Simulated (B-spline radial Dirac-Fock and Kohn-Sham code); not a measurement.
## How the levels of plutonium move as electrons are removed

Level of theory: relaxed Dirac-Fock hole states (ΔSCF) with Breit and QED corrections and a finite nucleus; a radial finite-basis atomic code. Each ion is free and in its tabulated ground configuration. Correlation energy is missing from these numbers.

Reference: Pu⁶⁹⁺, [Ar] 3d7, with K (1s) 126889.4 eV, L2 (2p1/2) 27260.5 eV, M2 (3p1/2) 10122.9 eV, M3 (3p3/2) 9052.8 eV, M4,5 (3d) 8445.7 eV. Shifts from it, in eV (a dash: the subshell is empty, belongs to an open shell averaged over j, or its hole state is left out as unreliable):

```csv
ion,configuration,K (1s),L2 (2p1/2),M2 (3p1/2),M3 (3p3/2),"M4,5 (3d)"
Pu⁷⁰⁺,[Ar] 3d6,+234.5,+229.2,+173.6,+163.9,+182.3
Pu⁷¹⁺,[Ar] 3d5,+471.4,+460.7,+348.6,+329.2,+366.2
Pu⁷²⁺,[Ar] 3d4,+710.9,+694.4,+525.0,+495.7,+551.6
Pu⁷³⁺,[Ar] 3d3,+952.9,+930.5,+702.8,+663.5,+738.7
Pu⁷⁴⁺,[Ar] 3d2,+1197.3,+1168.8,+881.9,+832.6,+927.4
Pu⁷⁵⁺,[Ar] 3d1,+1444.4,+1409.4,+1062.4,+1003.0,+1117.7
```

Values without a named source are computed, but for edge energies of neutral atoms, which are taken from tables.
